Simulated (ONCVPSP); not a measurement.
# Building the ONCV potential for lutetium (LDA (Perdew-Wang 92), fully relativistic).

| Quantity | Value |
| --- | --- |
| Element | lutetium |
| Generator | ONCVPSP 4.0.1 |
| Type | optimised norm-conserving Vanderbilt (ONCV) |
| Functional | LDA (Perdew-Wang 92) |
| Relativity | fully relativistic |
| Frozen core | [Kr] 4d10 |
| Valence charge | 25 |
| Reference configuration | 4f14 5s2 5p6 5d1 (charge +2) |
| Partial waves | 5s: rc 0.50 bohr, ncon 5, nbas 9, qcut 15.9 1/bohr, 2 projectors, debl 1.6 Ha; 5p: rc 1.70 bohr, ncon 4, nbas 8, qcut 9 1/bohr, 2 projectors, debl 0.5 Ha; 5d: rc 2.95 bohr, ncon 3, nbas 8, qcut 5.6 1/bohr, 2 projectors, debl 3 Ha; 4f: rc 0.75 bohr, ncon 4, nbas 9, qcut 18.4 1/bohr, 1 projector |
| Local potential | polynomial inside 0.35 bohr (lpopt 5, dvloc0 -1 Ha) |
| Core correction | none |

Open shells are filled in proportion to 2j + 1.

All-electron outer shells of the reference configuration (LDA (PZ), scalar-relativistic, ld1.x):

```csv
shell,level (eV),outermost node (bohr),outermost maximum (bohr)
5s,-76.05,0.57,1.04
5p,-46.59,0.61,1.19
4f,-24.64,–,0.47
5d,-15.34,0.68,1.75
```

Q: Does the generator finish with these settings?

A: No. ONCVPSP 4.0.1 stopped with "ERROR pspot: first pseudo wave function has node, program will stop": the optimised pseudo-wave of the first projector has a node, so the radial equation cannot be inverted for a potential. The 5s radius of 0.50 bohr lies inside the outermost node of the all-electron wave at 0.57 bohr. It happened in the s channel.

The ONCVPSP run behind this lasted 0.39 s of wall time on one thread (processor not recorded).
